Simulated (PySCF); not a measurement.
**Gas-phase XPS of `CN(C)[SiH2]B(F)F`, computed**

Species: C2H8BF2NSi.
Numbering: `[CH3:1][N:2]([CH3:3])[SiH2:4][B:5]([F:6])[F:7]`

Theory: delta-SCF UKS SCAN, pcX-2 on the ionised atom, pcseg-1 elsewhere, spin-free X2C (PySCF). Each binding energy is the total energy of the core-ionised species, with the hole localised on one atom, minus that of the ground state; both are solved self-consistently, so orbital relaxation is included.

Problem. What binding energy does each computed site have?

Solution. 
```tsv
atom(s)	environment	level	binding energy (eV)	2p1/2 (eV)	count
Si4	SiH2 silicon	Si 1s	1846.62	–	1
F6/F7	boron-bound fluorine	F 1s	693.49	–	2
N2	silicon-bound nitrogen	N 1s	404.44	–	1
C1/C3	N-methyl carbon	C 1s	291.57	–	2
Si4	SiH2 silicon	Si 2p3/2	106.80	107.43	1
```

Problem. Which photon energy gives electrons from N 1s of N2 (atom 2) a kinetic energy of 100 eV, and what is their de Broglie wavelength?

Solution. hν = 404.44 + 100 = 504.44 eV, recoil neglected; λ = 12.264 Å/√(E/eV) = 1.23 Å.

Problem. Which effective nuclear charge Zeff reproduces each element's mean 1s value in the hydrogen-like formula E = 13.606 eV × Zeff²?

Solution. C (Z = 6): mean 291.6 eV, Zeff = 4.63, Z − Zeff = 1.37; N (Z = 7): mean 404.4 eV, Zeff = 5.45, Z − Zeff = 1.55; F (Z = 9): mean 693.5 eV, Zeff = 7.14, Z − Zeff = 1.86; Si (Z = 14): mean 1846.6 eV, Zeff = 11.65, Z − Zeff = 2.35. Means run over the listed sites, weighted by atom count.

One atom of each set of topologically equivalent atoms was ionised and stands for the set; in this conformer not all members are related by symmetry, and their own values weren't computed. Not every level is listed. For 2p shells one spin-free hole was relaxed; a mean-field spin–orbit operator and the ground-state splitting of the three 2p orbitals were then diagonalised within the shell. The shell's mean is (2 × 2p3/2 + 2p1/2)/3, and the degeneracies 2j + 1 give areas of 2:1. 2p1/2 minus 2p3/2 (ligand field included): Si 0.62 eV. No level of boron is listed. Geometry: PBE0-D3(BJ)/def2-SVP, one conformer, isolated molecule.

Conformer computed: `[CH3:1][N:2]([CH3:3])[SiH2:4][B:5]([F:6])[F:7]`: C1–N2–Si4–B5 44°, N2–Si4–B5–F6 180°.

Run time: the PySCF run behind this (15 atoms in its input) took 3.6 min (wall time) on one thread of Arm Neoverse N1, with a peak memory of 0.6 GiB. The host was shared with other jobs.
